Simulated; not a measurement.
The numbers below are computed, except where a source is named.
Task: The table gives one normalised radial function P(r) = r R(r) (large component) of Lr2+ in [Rn] 5f12 7s2 7p1 (r in bohr). Level of theory: Dirac Kohn-Sham, PBE, spin-unpolarised, spherical densities, finite nucleus; open shells fill j = l - 1/2 first; Fermi nuclear charge, rms radius 5.95 fm (estimated from 0.836 A^(1/3) + 0.57 fm) (a radial shooting solver on a logarithmic mesh with Libxc functionals).

r           P
0.001081   0.0000
0.001747   0.0000
0.002823   0.0000
0.004563   0.0000
0.007374   0.0001
0.01192    0.0005
0.01926    0.0027
0.03112    0.0136
0.0503     0.0581
0.08129    0.1966
0.1314     0.4625
0.2123     0.5954
0.3431     0.0548
0.5544    -0.8832
0.896     -1.0703
1.448     -0.5655
2.34      -0.1478
3.782     -0.0156
6.112     -0.0004
9.877     0.0000

Which n and l does it have? It may be an empty orbital.

Result: n = 5, l = 3: the number of nodes gives n - l - 1 = 1, the rise at small r points to l (this Dirac orbital starts outside the nucleus as r^gamma with gamma = sqrt((l + 1)^2 - (Z/c)^2) = 3.93; the j = 7/2 orbital of l + 1 starts with the same power, but with a smaller coefficient, and then steepens), and the extent must fit the shell. The curve is that of 5f7/2; the two j differ most near the nucleus, where j = l - 1/2 has the larger amplitude, and in heavy atoms j = l - 1/2 is also the more compact. 5f7/2: eigenvalue -42.119 eV, 1 radial node at r = 0.353 bohr, <r> = 0.948 bohr, 90 % of the charge inside 1.47 bohr.

Timing: the calculation behind this took 0.22 s on one thread (processor not recorded).
